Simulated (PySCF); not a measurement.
C$_{2}$H$_{7}$S, charge +1, singlet, geometry from GFN2-xTB.

The PySCF input:
```python
from pyscf import gto, scf, mp

mol = gto.Mole()
mol.atom = '''
    C    -0.11110787    1.39730467   -0.53138148
    S     0.19691423    0.00535497    0.59144365
    C    -0.09779125   -1.40608199   -0.51043303
    H    -0.14836913    2.30887968    0.05988448
    H     0.72614240    1.46099414   -1.22229824
    H    -1.04014948    1.26328669   -1.07668782
    H    -0.12643319   -2.30903220    0.09439206
    H    -1.02802536   -1.28905959   -1.05761529
    H     0.74007530   -1.47213292   -1.20038030
    H    -1.02047342    0.00404859    1.19049374
'''
mol.basis = '6-311g**'
mol.charge = 1
mol.verbose = 4
mol.build()

mf = scf.RHF(mol)
mf.kernel()

pt = mp.MP2(mf)
pt.kernel()
print('E(MP2) = %.10f' % pt.e_tot)
```

Question: What MP2 correlation energy does PySCF with MP2/6-311G** give?

Answer: -0.6033 Eh

Question: What SCF-reference HOMO-LUMO gap does MP2/6-311G** give?

Answer: 16.32 eV

Question: What number of basis functions does MP2/6-311G** give?

Answer: 104

Question: Estimate the SCF-reference HOMO energy that MP2/6-311G** returns for this input.

Answer: -18.46 eV
